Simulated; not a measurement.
Calculated with an electronic-structure code (gas phase, PBE0-D4/def2-TZVP geometries, no zero-point term in ΔE). CBS: MP2 limit from def2 TZ/QZ plus the TZ coupled-cluster correction, frozen cores. This one scheme is used for every species. DFT in def2-TZVPP. Scalar relativity is left out up to krypton. One conformer a species, not always the lowest.

`[CH3][Zn][SiH2]Cl` + HCl → dichlorosilane + `[CH3][ZnH]`  (cleavage of the Si–Zn bond)

```
            species  B2PLYP energy (Eh)
`[CH3][Zn][SiH2]Cl`         -2569.71264
                HCl          -460.68739
       `Cl[SiH2]Cl`         -1210.84944
       `[CH3][ZnH]`         -1819.58017
```

(1) Work out ΔE.

Largest T1 diagnostic among the species: 0.014.

## Answers

(1) ΔE = (-1210.84944) + (-1819.58017) − (-2569.71264) − (-460.68739) = -0.02958 Eh = -0.80 eV. CCSD(T)/CBS gives -0.76 eV.

In def2-TZVPP, CCSD(T) changes the Hartree–Fock value by +0.12 eV (the triples alone add +0.01 eV) and MP2 changes it by +0.03 eV. At CCSD(T), def2-SVP lies +0.09 eV from the extrapolated value and def2-TZVPP −0.01 eV.

Wall-clock times of runs on species here: PBE0-D4/def2-TZVP vibrational analysis (4 runs), 1.5 s to 2.1 min each. They ran on 2 to 4 threads of Arm Neoverse V2 or virtual AMD Turin (where recorded). Some shared hosts; development build.
